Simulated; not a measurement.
Species: Fr3+. Configuration: [Hg] 6p4. Calculated with a radial shooting solver on a logarithmic mesh with Libxc functionals: scalar-relativistic Kohn-Sham, LDA (Slater exchange, Perdew-Wang correlation), spin-polarised, spherical densities, finite nucleus; open shells are filled with parallel spins first (spin-orbit coupling, left out, can overturn this in heavy ions); Fermi nuclear charge, rms radius 5.6951 fm.

Normalised radial functions P(r) = r R(r), r in bohr:

| r | 5d up | 5d down |
|---|---|---|
| 0.001405 | 0.0000 | 0.0000 |
| 0.0022 | 0.0001 | 0.0001 |
| 0.003415 | 0.0005 | 0.0005 |
| 0.005345 | 0.0015 | 0.0015 |
| 0.0083 | 0.0048 | 0.0048 |
| 0.01299 | 0.0148 | 0.0149 |
| 0.02033 | 0.0434 | 0.0435 |
| 0.03157 | 0.1122 | 0.1125 |
| 0.04941 | 0.2473 | 0.2480 |
| 0.07673 | 0.3996 | 0.4008 |
| 0.1201 | 0.3462 | 0.3473 |
| 0.1865 | -0.1440 | -0.1444 |
| 0.2919 | -0.6084 | -0.6103 |
| 0.4568 | -0.0677 | -0.0676 |
| 0.7093 | 0.9401 | 0.9432 |
| 1.11 | 1.0222 | 1.0234 |
| 1.724 | 0.4205 | 0.4154 |
| 2.698 | 0.0623 | 0.0603 |
| 4.189 | 0.0024 | 0.0023 |
| 6.557 | 0.0000 | 0.0000 |

5d up: eigenvalue -85.661 eV, 2 radial nodes at r = 0.169, 0.470 bohr, <r> = 1.03 bohr, 90 % of the charge inside 1.52 bohr. 5d down: eigenvalue -85.311 eV, 2 radial nodes at r = 0.169, 0.470 bohr, <r> = 1.03 bohr, 90 % of the charge inside 1.51 bohr.

Cost: the calculation behind this took 3.9 s (wall time) on one thread (processor not recorded).
